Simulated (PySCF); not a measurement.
HS₂, charge -1, singlet, at a GFN2-xTB geometry (a state made from the parent by changing its charge) (in this run its highest filled SCF level lies above zero, so its values depend strongly on the basis, on diffuse functions most of all). Base run: CAMB3LYP/def2-SV(P) (PySCF).

PySCF was given this input:
```python
from pyscf import gto, scf, dft

mol = gto.M(
    atom='''
S     0.94876560   -0.46405471   -0.02036612
S    -0.84298599    0.49843737    0.01866237
H    -1.69247382   -0.55012270    0.02725995
''',
    basis='def2-sv(p)',
    charge=-1,
    verbose=5,
)

mf = dft.RKS(mol)
mf.xc = 'camb3lyp'
mf.kernel()
```

Variants of this job, named by their change:

| change | ΔE vs base (kcal/mol) | <S^2> | SCF cycles |
|---|---|---|---|
| base | 0.000 | 0.000 | 9 |
| charge = -1; multiplicity = 5 | 179.2 | 6.005 | 13 |
| charge = -1; multiplicity = 3; reference = restricted open-shell | 73.5 | 2.000 | 12 |
| charge = 1; multiplicity = 1 | 250.5 | 0.000 | 10 |
| charge = 0; multiplicity = 4 | 115.7 | 3.756 | 12 |
| charge = 0; multiplicity = 2 | 24.85 | 0.753 | 11 |
| charge = -2; multiplicity = 2 | 201.9 | 0.752 | 16 |
| charge = 0; multiplicity = 2; reference = restricted open-shell | 25.67 | 0.750 | 10 |
| charge = -1; multiplicity = 3 | 72.4 | 2.004 | 14 |
| reference = unrestricted | 0.000 | 0.000 | 9 |
| charge = -2; multiplicity = 2; reference = restricted open-shell | 202.2 | 0.750 | 13 |

Open shells are given as the SCF converged; they aren't shown to be the lowest states, and a large step between rows can be another state.

All states are at the same geometry, so the differences are vertical. Another spin state of an ion may lie lower. Anions depend strongly on diffuse functions, and one that lies above the neutral species isn't bound at this level. A row whose <S^2> is well above S(S+1) is a mixture of spin states.
